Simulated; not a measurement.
## Relative stability

Two relaxed structures of C$_{2}$H$_{4}$BN, singlet (PBE0-D4/def2-TZVP; forces vanish, vibrations not checked).

A:

| atom | x (Å) | y (Å) | z (Å) |
| --- | --- | --- | --- |
| C1 | 0.3327 | 1.1049 | 0.3963 |
| B2 | -0.0049 | -0.1996 | 0.0925 |
| C3 | -0.3907 | -1.6252 | -0.2630 |
| N4 | -1.1296 | -1.9729 | -1.2466 |
| H5 | -0.0063 | 1.9579 | -0.1830 |
| H6 | -0.0107 | -2.4364 | 0.3694 |
| H7 | 0.9656 | 1.3494 | 1.2444 |
| H8 | -1.4432 | -1.1636 | -1.7866 |

B:

C1  (0.711, 1.129, 0.628)
B2  (0.023, -0.071, -0.011)
C3  (-1.025, -2.223, -0.909)
N4  (-0.548, -1.097, -0.505)
H5  (0.655, 2.031, 0.017)
H6  (1.757, 0.918, 0.865)
H7  (0.205, 1.340, 1.577)
H8  (-1.802, -2.023, -1.681)
(Å)

Program: an electronic-structure code. Basis: def2-TZVPP. Cores are frozen in the correlated methods. B3LYP uses VWN-RPA correlation.

**Question.** Which structure is lower at CCSD(T), and by how much? (Judge from chemistry; the value comes from the calculation.)

**Answer.** Computed: A, by 3.96 kcal/mol (electronic energy, against the other). By their contacts, A is C₂H₄BN ([CH2][B][CH][NH]) and B is C₂H₄BN ([CH][N][B][CH3]).

**Question.** Do the other methods give the same order? (A judgement: the text doesn't fix the answer.)

**Answer.** The calculation gives: Not all: HF gives the other order.

| method | E(B) − E(A) (kcal/mol) |
| --- | --- |
| PBE-D4 | 4.03 |
| r2SCAN-D4 | 3.45 |
| PBE0-D4 | 2.86 |
| B3LYP-D4 | 1.89 |
| wB97M-V | 1.45 |
| HF | -2.84 |
| MP2 | 4.64 |
| CCSD | 3.28 |
| CCSD(T) | 3.96 |

The T1 diagnostic stays at or below 0.018. The restricted Hartree–Fock reference is unstable towards an unrestricted one at one or more of these structures.

Labels in which every atom is bracketed show which atoms are joined, not bond orders.

For scale, one of the runs: CCSD(T)/def2-TZVPP, 180 basis functions, launched by `dft run in.yaml --threads 2 --pin off --events-out ev --progress --plain --max-ram 4352MiB`. Hardware: 2 CPU threads of an Intel Xeon Platinum 8488C, shared host. Wall time 24 s; peak host memory 1.8 GiB.
